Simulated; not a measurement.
Results of a calculation; reference values are marked as such.
All-electron atom: Lv11+ in [Rn] 5f(5/2: 6, 7/2: 7) 6d(3/2: 4, 5/2: 2) (not the ground configuration).

Code: a radial shooting solver on a logarithmic mesh with Libxc functionals. Model: Dirac Kohn-Sham, BLYP, spin-unpolarised, spherical densities, finite nucleus; Fermi nuclear charge, rms radius 6.12 fm (estimated from 0.836 A^(1/3) + 0.57 fm).

Energy parts (eV):
total: -1420581.35
kinetic: 2119252.73
electron-nucleus: -3999586.76
Hartree: 480215.52
exchange-correlation: -20462.84

Orbitals (lengths in bohr, moments of r in powers of bohr; r(max) is where P^2 peaks):
orbital  occ.  eigenvalue (eV)  <1/r>    r(max)      <r^4>      <r^2>  small-component weight
1s1/2       2        -211172.6  204.4  0.004763  4.950e-08  0.0001238                2.26e-01
2s1/2       2        -43831.38  55.60   0.03223  5.759e-06   0.001744                5.63e-02
2p1/2       2        -42905.90  57.03   0.02032  2.895e-06   0.001095                5.74e-02
2p3/2       4        -29584.90  30.00   0.03314  9.978e-06   0.002242                4.19e-02
3s1/2       2        -11979.45  19.23   0.09351  0.0002100    0.01164                1.98e-02
3p1/2       2        -11487.20  19.46   0.08445  0.0001660    0.01005                2.00e-02
3p3/2       4        -8245.842  12.29    0.1091  0.0004036    0.01603                1.54e-02
3d3/2       4        -7436.553  12.19   0.08219  0.0002406    0.01167                1.53e-02
3d5/2       6        -6909.939  11.21   0.08808  0.0002986    0.01317                1.44e-02
4s1/2       2        -3614.727  8.119    0.2075   0.003926    0.05234                7.80e-03
4p1/2       2        -3364.424  8.100    0.2012   0.003717    0.05032                7.77e-03
4p3/2       4        -2429.411  5.673    0.2460   0.007918    0.07407                5.99e-03
4d3/2       4        -2032.472  5.506    0.2319   0.007388    0.06981                5.76e-03
4d5/2       6        -1887.845  5.156    0.2431   0.008795    0.07640                5.41e-03
4f5/2       6        -1368.589  4.949    0.1976   0.006972    0.06454                5.05e-03
4f7/2       8        -1325.511  4.819    0.2023   0.007557    0.06739                4.91e-03
5s1/2       2        -1103.806  3.760    0.4114    0.05503     0.1994                3.03e-03
5p1/2       2        -988.2348  3.677    0.4131    0.05875     0.2046                2.94e-03
5p3/2       4        -711.9918  2.740    0.4955     0.1219     0.2953                2.21e-03
5d3/2       4        -541.3524  2.546    0.5085     0.1539     0.3262                1.97e-03
5d5/2       6        -503.0466  2.403    0.5307     0.1833     0.3561                1.83e-03
5f5/2       6        -298.4534  2.077    0.5581     0.3147     0.4474                1.42e-03
5f7/2       7        -289.6036  2.025    0.5695     0.3424     0.4668                1.37e-03
6s1/2       2        -353.7279  1.739    0.7965     0.8001     0.7643                1.00e-03
6p1/2       2        -308.3910  1.646    0.8263     0.9768     0.8399                9.18e-04
6p3/2       4        -239.6475  1.270    0.9981      2.058      1.224                6.55e-04
6d3/2       4        -180.8674  1.098     1.114      3.538      1.588                5.08e-04
6d5/2       2        -172.9772  1.045     1.163      4.157      1.724                4.73e-04

The highest occupied level is 6d5/2 at -172.98 eV. The electron density at the nucleus is 5.053e+07 e/bohr^3. Summed over all electrons, <r^2> = 31.70 bohr^2, which gives a Langevin (diamagnetic) susceptibility term of -25.1 x 10^-6 cm^3/mol. The density falls to 0.001 e/bohr^3 at r = 2.55 bohr.

Time and hardware: the run behind this took 0.18 s on one thread (processor not recorded).
